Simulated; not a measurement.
The numbers below are computed, except where a source is named.
The astatine anion At-, [Rn], held by a Watson sphere: a shell of charge +0.97 at radius R that stands for the Madelung well of a crystal (potential energy -0.97/R inside, -0.97/r outside, in hartree with lengths in bohr). Code: a radial shooting solver on a logarithmic mesh with Libxc functionals. Model: scalar-relativistic Kohn-Sham, LDA (Slater exchange, VWN5 correlation), spin-unpolarised, spherical densities, finite nucleus; Fermi nuclear charge, rms radius of each element as measured or else 0.836 A^(1/3) + 0.57 fm. Response by self-consistent Sternheimer equations with the Hartree and adiabatic LDA kernel, the relativistic mass of each level held fixed and spin-orbit coupling left out. The sphere does not respond.

R (bohr),e(5d) (eV),e(6s) (eV),e(6p) (eV),<r> 6p (bohr),sum of <r^2> (bohr^2),X-ray form factor at sin(theta)/lambda = 0.2 1/angstrom,alpha (bohr^3)
3.23,-38.517,-18.909,-6.640,2.705,87.43,71.496,51.24
4.57,-37.482,-17.667,-5.460,2.804,91.91,71.482,67.80
4.85,-37.281,-17.448,-5.237,2.816,92.52,71.484,70.92
4.88,-37.260,-17.425,-5.213,2.817,92.58,71.484,71.25
6.22,-36.414,-16.541,-4.310,2.851,94.44,71.489,83.23

Time and hardware: 5 timed runs behind this needed 0.23 to 0.25 s of wall time each (median 0.24 s), on one thread (processor not recorded).
